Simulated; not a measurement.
Reaction (cleavage of the Si–Si bond): `FCO[SiH2][SiH3]` + `O[Si](O)(F)Cl` → `O[Si](F)(Cl)O[SiH3]` + `FCO[SiH3]`

Gas-phase electronic energies from the program, PBE0-D4/def2-TZVP geometries. CCSD(T)/CBS adds triple-zeta CCSD(T) − MP2 to the extrapolated MP2 energy (def2 sets, frozen cores). This one scheme is used for every species. Functionals use def2-TZVPP. One conformer a species, not always the lowest.

Problem. Is it downhill or uphill in electronic energy at CCSD(T)/CBS, and by how much? (Estimate.)

Solution. The calculation gave: Downhill: ΔE = -108.8 kJ/mol.

Problem. What do these levels give: r2SCAN-D4, B2PLYP, r2SCAN, MP2/def2-TZVPP, HF/def2-QZVPP, MP2/CBS(def2)? (An estimate is asked.)

Solution. The calculation gave: r2SCAN-D4 -98.7, B2PLYP -113.4, r2SCAN -98.6, MP2/def2-TZVPP -116.7, HF/def2-QZVPP -141.6, MP2/CBS(def2) -116.9 kJ/mol.

Largest T1 diagnostic among the species: 0.013.

In def2-TZVPP, CCSD(T) changes the Hartree–Fock value by +29.8 kJ/mol (the triples alone add +4.2 kJ/mol) and MP2 changes it by +21.8 kJ/mol. From PBE to PBE0 (25 % exact exchange), in def2-TZVPP and without D4, ΔE moves by −9.8 kJ/mol.

Wall times of runs on species here (7 to 12 atoms): PBE0-D4/def2-TZVPP single point (4 runs), 1.7 to 3.4 s each on 2 to 4 threads, plus one NVIDIA H100 GPU for one of the runs; PBE0-D4/def2-TZVP vibrational analysis, 2 min on 2 threads. They ran on AMD EPYC 7R13 or Arm Neoverse V1. The hosts and some GPUs were shared with other jobs. The program was a development build.
